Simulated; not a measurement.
input.yaml

```yaml
crystal:
  periodic: [false, false, false]
  atoms:
    - { symbol: Ge, position_ang: [-0.187817, 0.013715, -0.078389] }
    - { symbol: H, position_ang: [-0.032515, -0.822969, 1.519672] }
    - { symbol: H, position_ang: [1.249167, 0.570019, 0.028388] }
    - { symbol: F, position_ang: [-0.966979, 1.250045, -1.071023] }
    - { symbol: H, position_ang: [-0.555852, -1.290016, -0.816441] }
    - { symbol: F, position_ang: [-1.576856, 0.591552, 1.358907] }
    - { symbol: H, position_ang: [-0.876751, -0.197046, 1.748785] }
basis:
  gaussian: { orbitals: def2-SVP }
hamiltonian:
  xc: pbe
  dispersion: d4
md:
  timestep: 0.5
  n_steps: 200
  ensemble: nve
  temperature: 300.0
  initial_velocities: maxwell_boltzmann
  seed: 9761
```

Launched with:

```bash
$ dft run input.yaml --threads 1 --pin off --max-ram 2048MiB --backend cpu --events-out ev --progress --plain --runs-dir out
```

Hardware: 1 thread of Arm Neoverse V2 (shared host).

Problem. Roughly how long does this run take, and how much memory?

Solution. 5.6 min, with a peak of 0.15 GiB, for 201 ionic steps.
